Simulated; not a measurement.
**Abstraction of Cl: SiHCl3 + C2H5Ge → SiHCl2 + C2H5ClGe**

Gas-phase species: SiHCl3 `Cl[SiH](Cl)Cl`, singlet; C2H5Ge `C=[CH][GeH2]`, doublet; SiHCl2 `Cl[SiH]Cl`, doublet; C2H5ClGe `C=[CH][GeH2][Cl]`, singlet. A radical takes Cl: the energy is the difference in strength between the Si–Cl bond broken and the Ge–Cl bond made.

Shapes, held fixed at every level: PBE0-D4/def2-TZVP. Flexible molecules stand in one conformer, not always the lowest. Programs: an electronic-structure code. The zero-point and thermal change to 298 K, harmonic and unscaled (PBE0-D4/def2-TZVP), is +1.1 kJ/mol.

```
              level           kind  ΔH(298 K) (kJ/mol) core time (sum over the molecules)
        HF/def2-SVP   Hartree–Fock               +45.9                                  –
      HF/def2-TZVPP   Hartree–Fock               +46.4                                  –
  PBE-D4/def2-TZVPP            GGA               +46.0                               23 s
B3LYP-D4/def2-TZVPP  global hybrid               +47.8                               43 s
BHLYP-D4/def2-TZVPP  global hybrid               +48.9                               34 s
 PBE0-D4/def2-TZVPP  global hybrid               +47.5                               34 s
  B2PLYP/def2-TZVPP  double hybrid               +47.6                               47 s
```

B2PLYP/def2-TZVPP gives ΔH(298 K) = +47.6 kJ/mol; the levels span +45.9 to +48.9. The median of the levels is +47.5. No measured value is set beside it here. Spin contamination: C2H5Ge (⟨S²⟩ up to 0.88). Open shells run unrestricted. Relativity is left out for Ge. Outer-core shells of Ge are correlated, in sets that cover them unevenly. Core time is wall time times threads, on shared x86 and Arm servers, and rough.

Cost: 32 timed runs behind this (inputs of 4 to 9 atoms) took 0.65 to 63 s of wall time each (median 2.4 s), on 2 to 4 threads of various Arm Neoverse and Intel Xeon processors (where recorded). Of these: PBE-D4/def2-TZVPP single point (4 runs), 1.1 to 2.5 s each; PBE0-D4/def2-TZVP vibrational analysis (4 runs), 30 to 63 s each. Each time covers all that its run computed. Some hosts were shared, so the times are rough. The program was a development build.
